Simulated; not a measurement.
Values are calculated unless marked as measured or tabulated.
All-electron atom: neutral samarium in [Xe] 4f6 6s1 5d1 (not the ground configuration). Code: a radial shooting solver on a logarithmic mesh with Libxc functionals. Model: Dirac Kohn-Sham, PBE, spin-unpolarised, spherical densities, finite nucleus; open shells fill j = l - 1/2 first; Fermi nuclear charge, rms radius 5.0819 fm.

Radial electron density D(r) = 4 pi r^2 rho(r):

| r (bohr) | D(r) (e/bohr) |
|---|---|
| 0.002955 | 19.88 |
| 0.00407 | 30.63 |
| 0.005604 | 44.83 |
| 0.00778 | 61.57 |
| 0.01071 | 76.29 |
| 0.01475 | 83.92 |
| 0.02048 | 81.19 |
| 0.02821 | 74.53 |
| 0.03916 | 79.31 |
| 0.05392 | 98.95 |
| 0.07426 | 108.1 |
| 0.1031 | 89.63 |
| 0.142 | 82.69 |
| 0.1955 | 95.37 |
| 0.2714 | 68.74 |
| 0.3737 | 38.38 |
| 0.5188 | 44.99 |
| 0.7145 | 33.83 |
| 0.9839 | 15.75 |
| 1.366 | 9.875 |
| 1.881 | 5.335 |
| 2.611 | 1.732 |
| 3.596 | 0.6548 |
| 4.952 | 0.3389 |
| 6.874 | 0.1114 |
| 9.467 | 0.01927 |
| 13.04 | 0.001612 |

D(r) has 4 maxima, at r = 0.0159, 0.0702, 0.195, 0.540 bohr, and minima at 0.0306, 0.129, 0.389 bohr, inside which lie 2.01, 11.18, 29.18 electrons.

The run behind this needed 0.51 s on one thread (processor not recorded).
